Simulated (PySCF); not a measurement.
Parent: `[O:1]=[CH:2]\[CH:3]=[CH:4]/[CH:5]=[CH:6]\[CH:7]=[CH:8]/[O-:9]` (charge -1) with O1–C2–C3–C4 180°, C3–C4–C5–C6 180°, C5–C6–C7–C8 180°, [C7H7O2]-.

The calculation used PBE0-D3(BJ)/def2-SVP geometry optimisation, gas phase (PySCF). The geometries of the anions come from a basis without diffuse functions. One conformer each, not checked by frequencies here.

```json
{"coordinate of the parent": "O1=C2", "value": "1.228 Å"}
{"coordinate of the parent": "C2–C3", "value": "1.430 Å"}
{"coordinate of the parent": "C3=C4", "value": "1.389 Å"}
{"coordinate of the parent": "C4–C5", "value": "1.405 Å"}
{"coordinate of the parent": "C5=C6", "value": "1.403 Å"}
{"coordinate of the parent": "C6–C7", "value": "1.390 Å"}
{"coordinate of the parent": "C7=C8", "value": "1.430 Å"}
{"coordinate of the parent": "C8–O9", "value": "1.230 Å"}
{"coordinate of the parent": "O1–C2–C3", "value": "126.3°"}
{"coordinate of the parent": "C2–C3–C4", "value": "125.9°"}
{"coordinate of the parent": "C3–C4–C5", "value": "130.7°"}
{"coordinate of the parent": "C4–C5–C6", "value": "124.7°"}
{"coordinate of the parent": "C5–C6–C7", "value": "131.0°"}
{"coordinate of the parent": "C6–C7–C8", "value": "121.4°"}
{"coordinate of the parent": "C7–C8–O9", "value": "128.1°"}
```

Task: How does the shared frame change in `[CH:1]#[C:2][C:3](/[CH:4]=[CH:5]/[O-:6])=[CH:7]/[CH:8]=[CH:9]\[CH:10]=[O:11]` (charge -1) with C2–C3–C4–C5 0°, C3–C7–C8–C9 180°, C8–C9–C10–O11 180°, [C9H7O2]-? Atoms pair as O1 = O11, C2 = C10, C3 = C9, C4 = C8, C5 = C7, C6 = C3, C7 = C4, C8 = C5, O9 = O6 (parent first).

Result: 
```tsv
parent	relative	value in the relative	change
O1=C2	O11=C10	1.227 Å	-0.001
C2–C3	C10–C9	1.431 Å	+0.001
C3=C4	C9=C8	1.389 Å	0.000
C4–C5	C8–C7	1.401 Å	-0.004
C5=C6	C7=C3	1.417 Å	+0.014
C6–C7	C3–C4	1.399 Å	+0.009
C7=C8	C4=C5	1.426 Å	-0.004
C8–O9	C5–O6	1.229 Å	-0.001
O1–C2–C3	O11–C10–C9	126.2°	-0.1
C2–C3–C4	C10–C9–C8	126.0°	+0.1
C3–C4–C5	C9–C8–C7	130.0°	-0.7
C4–C5–C6	C8–C7–C3	124.8°	+0.1
C5–C6–C7	C7–C3–C4	127.3°	-3.7
C6–C7–C8	C3–C4–C5	124.9°	+3.5
C7–C8–O9	C4–C5–O6	126.2°	-1.9
```

Of the parent's bonds, C5–C6 changes most (+0.014 Å). Bonds of the relative outside the shared frame: C1≡C2 1.215, C2–C3 1.441 Å. Point group Cs → Cs.

Task: How does the shared frame change in `[O:1]=[CH:2]\[CH:3]=[CH:4]/[CH:5]=[CH:6]\[CH:7]=[C:8](/[O-:9])[Cl:10]` (charge -1) with O1–C2–C3–C4 180°, C3–C4–C5–C6 180°, C5–C6–C7–C8 180°, [C7H6ClO2]-? Atoms pair as O1 = O1, C2 = C2, C3 = C3, C4 = C4, C5 = C5, C6 = C6, C7 = C7, C8 = C8, O9 = O9 (parent first).

Result: 
```json
{"parent": "O1=C2", "relative": "O1=C2", "value in the relative": "1.225 Å", "change": "-0.003"}
{"parent": "C2–C3", "relative": "C2–C3", "value in the relative": "1.434 Å", "change": "+0.004"}
{"parent": "C3=C4", "relative": "C3=C4", "value in the relative": "1.384 Å", "change": "-0.005"}
{"parent": "C4–C5", "relative": "C4–C5", "value in the relative": "1.409 Å", "change": "+0.004"}
{"parent": "C5=C6", "relative": "C5=C6", "value in the relative": "1.396 Å", "change": "-0.007"}
{"parent": "C6–C7", "relative": "C6–C7", "value in the relative": "1.396 Å", "change": "+0.006"}
{"parent": "C7=C8", "relative": "C7=C8", "value in the relative": "1.413 Å", "change": "-0.017"}
{"parent": "C8–O9", "relative": "C8–O9", "value in the relative": "1.199 Å", "change": "-0.031"}
{"parent": "O1–C2–C3", "relative": "O1–C2–C3", "value in the relative": "126.1°", "change": "-0.2"}
{"parent": "C2–C3–C4", "relative": "C2–C3–C4", "value in the relative": "125.7°", "change": "-0.2"}
{"parent": "C3–C4–C5", "relative": "C3–C4–C5", "value in the relative": "130.1°", "change": "-0.6"}
{"parent": "C4–C5–C6", "relative": "C4–C5–C6", "value in the relative": "124.6°", "change": "-0.1"}
{"parent": "C5–C6–C7", "relative": "C5–C6–C7", "value in the relative": "130.1°", "change": "-0.9"}
{"parent": "C6–C7–C8", "relative": "C6–C7–C8", "value in the relative": "119.5°", "change": "-1.9"}
{"parent": "C7–C8–O9", "relative": "C7–C8–O9", "value in the relative": "133.1°", "change": "+5.0"}
```

Of the parent's bonds, C8–O9 changes most (-0.031 Å). Bonds of the relative outside the shared frame: C8–Cl10 1.891 Å. Point group Cs → Cs.

Task: How does the shared frame change in `[O:1]=[CH:2]/[CH:3]=[C:4]([CH:5]=[O:6])/[CH:7]=[CH:8]\[CH:9]=[CH:10]\[O-:11]` (charge -1) with O1–C2–C3–C4 -179°, C3–C4–C5–O6 -37°, C3–C4–C7–C8 172°, C7–C8–C9–C10 178°, [C8H7O3]-? Atoms pair as O1 = O11, C2 = C10, C3 = C9, C4 = C8, C5 = C7, C6 = C4, C7 = C3, C8 = C2, O9 = O1 (parent first).

Result: 
```tsv
parent	relative	value in the relative	change
O1=C2	O11–C10	1.224 Å	-0.004
C2–C3	C10=C9	1.430 Å	0.000
C3=C4	C9–C8	1.388 Å	-0.001
C4–C5	C8=C7	1.401 Å	-0.004
C5=C6	C7–C4	1.417 Å	+0.014
C6–C7	C4=C3	1.393 Å	+0.003
C7=C8	C3–C2	1.435 Å	+0.005
C8–O9	C2=O1	1.229 Å	-0.001
O1–C2–C3	O11–C10–C9	127.8°	+1.5
C2–C3–C4	C10–C9–C8	120.2°	-5.7
C3–C4–C5	C9–C8–C7	132.6°	+1.9
C4–C5–C6	C8–C7–C4	129.0°	+4.3
C5–C6–C7	C7–C4–C3	122.3°	-8.7
C6–C7–C8	C4–C3–C2	128.4°	+7.0
C7–C8–O9	C3–C2–O1	124.1°	-4.0
```

Of the parent's bonds, C5–C6 changes most (+0.014 Å). Bonds of the relative outside the shared frame: C4–C5 1.492, C5=O6 1.209 Å. Point group Cs → C1.

Task: How does the shared frame change in `[O:1]=[CH:2]\[CH:3]=[CH:4]/[CH:5]=[CH:6]/[CH:7]=[C:8](/[O-:9])[CH:10]=[O:11]` (charge -1) with O1–C2–C3–C4 180°, C3–C4–C5–C6 180°, C5–C6–C7–C8 180°, C7–C8–C10–O11 -2°, [C8H7O3]-? Atoms pair as O1 = O1, C2 = C2, C3 = C3, C4 = C4, C5 = C5, C6 = C6, C7 = C7, C8 = C8, O9 = O9 (parent first).

Result: 
| parent | relative | value in the relative | change |
| --- | --- | --- | --- |
| O1=C2 | O1=C2 | 1.226 Å | -0.002 |
| C2–C3 | C2–C3 | 1.432 Å | +0.002 |
| C3=C4 | C3=C4 | 1.386 Å | -0.003 |
| C4–C5 | C4–C5 | 1.407 Å | +0.002 |
| C5=C6 | C5=C6 | 1.393 Å | -0.010 |
| C6–C7 | C6–C7 | 1.393 Å | +0.003 |
| C7=C8 | C7=C8 | 1.421 Å | -0.009 |
| C8–O9 | C8–O9 | 1.242 Å | +0.012 |
| O1–C2–C3 | O1–C2–C3 | 126.1° | -0.2 |
| C2–C3–C4 | C2–C3–C4 | 125.7° | -0.2 |
| C3–C4–C5 | C3–C4–C5 | 130.7° | 0.0 |
| C4–C5–C6 | C4–C5–C6 | 122.0° | -2.7 |
| C5–C6–C7 | C5–C6–C7 | 126.0° | -5.0 |
| C6–C7–C8 | C6–C7–C8 | 127.2° | +5.8 |
| C7–C8–O9 | C7–C8–O9 | 125.3° | -2.8 |

Of the parent's bonds, C8–O9 changes most (+0.012 Å). Bonds of the relative outside the shared frame: C8–C10 1.526, C10=O11 1.207 Å.

Timing: 5 timed runs behind this (PBE0-D3(BJ)/def2-SVP geometry optimisation; inputs of 16 to 18 atoms) needed 68 s to 3.3 min of wall time each (median 84 s), on one thread of various AMD EPYC, Arm Neoverse and Intel Xeon processors. The hosts were shared with other jobs, which can slow a run.
